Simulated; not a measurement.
Lv, configuration [Rn] 5f14 6d10 7s2 7p4 (a chosen configuration; the ground configuration is not known).

Calculated with a radial shooting solver on a logarithmic mesh with Libxc functionals: Dirac Kohn-Sham, PBE, spin-unpolarised, spherical densities, finite nucleus; open shells fill j = l - 1/2 first; Fermi nuclear charge, rms radius 6.12 fm (estimated from 0.836 A^(1/3) + 0.57 fm).

Energy parts (eV):
total: -1421506.72
kinetic: 2120088.83
electron-nucleus: -4020303.40
Hartree: 499306.63
exchange-correlation: -20598.77

Orbitals (lengths in bohr, moments of r in powers of bohr):
| orbital | occ. | eigenvalue (eV) | <r^4> | <r> | <r^2> |
|---|---|---|---|---|---|
| 1s1/2 | 2 | -210979.2 | 4.950e-08 | 0.009155 | 0.0001238 |
| 2s1/2 | 2 | -43648.39 | 5.759e-06 | 0.03748 | 0.001744 |
| 2p1/2 | 2 | -42721.21 | 2.895e-06 | 0.02864 | 0.001095 |
| 2p3/2 | 4 | -29402.78 | 9.979e-06 | 0.04281 | 0.002242 |
| 3s1/2 | 2 | -11799.36 | 0.0002101 | 0.1000 | 0.01164 |
| 3p1/2 | 2 | -11306.58 | 0.0001661 | 0.09192 | 0.01005 |
| 3p3/2 | 4 | -8066.019 | 0.0004037 | 0.1172 | 0.01603 |
| 3d3/2 | 4 | -7256.599 | 0.0002407 | 0.09964 | 0.01168 |
| 3d5/2 | 6 | -6730.128 | 0.0002987 | 0.1063 | 0.01317 |
| 4s1/2 | 2 | -3436.722 | 0.003929 | 0.2148 | 0.05236 |
| 4p1/2 | 2 | -3186.152 | 0.003721 | 0.2096 | 0.05034 |
| 4p3/2 | 4 | -2251.824 | 0.007926 | 0.2552 | 0.07410 |
| 4d3/2 | 4 | -1854.748 | 0.007400 | 0.2462 | 0.06986 |
| 4d5/2 | 6 | -1710.256 | 0.008811 | 0.2579 | 0.07646 |
| 4f5/2 | 6 | -1190.716 | 0.006996 | 0.2368 | 0.06462 |
| 4f7/2 | 8 | -1147.706 | 0.007584 | 0.2423 | 0.06749 |
| 5s1/2 | 2 | -928.1013 | 0.05542 | 0.4225 | 0.2000 |
| 5p1/2 | 2 | -812.5597 | 0.05925 | 0.4271 | 0.2053 |
| 5p3/2 | 4 | -538.1289 | 0.1238 | 0.5146 | 0.2973 |
| 5d3/2 | 4 | -367.9496 | 0.1580 | 0.5396 | 0.3298 |
| 5d5/2 | 6 | -330.1674 | 0.1890 | 0.5646 | 0.3608 |
| 6s1/2 | 2 | -187.0910 | 0.8755 | 0.8447 | 0.7943 |
| 6p1/2 | 2 | -142.9340 | 1.109 | 0.8906 | 0.8861 |
| 5f5/2 | 6 | -127.0111 | 0.3489 | 0.6346 | 0.4654 |
| 5f7/2 | 8 | -118.4847 | 0.3835 | 0.6494 | 0.4874 |
| 6p3/2 | 4 | -80.2789 | 2.700 | 1.109 | 1.373 |
| 6d3/2 | 4 | -27.9614 | 7.081 | 1.364 | 2.117 |
| 6d5/2 | 6 | -22.4235 | 9.504 | 1.459 | 2.431 |
| 7s1/2 | 2 | -20.0868 | 29.09 | 1.982 | 4.411 |
| 7p1/2 | 2 | -9.7260 | 66.29 | 2.369 | 6.403 |
| 7p3/2 | 2 | -3.5827 | 337.5 | 3.458 | 13.89 |

The highest occupied level is 7p3/2 at -3.583 eV. Summed over all electrons, <r^2> = 95.90 bohr^2, which gives a Langevin (diamagnetic) susceptibility term of -76 x 10^-6 cm^3/mol.

Timing: the calculation behind this took 0.28 s of wall time on one thread (processor not recorded).
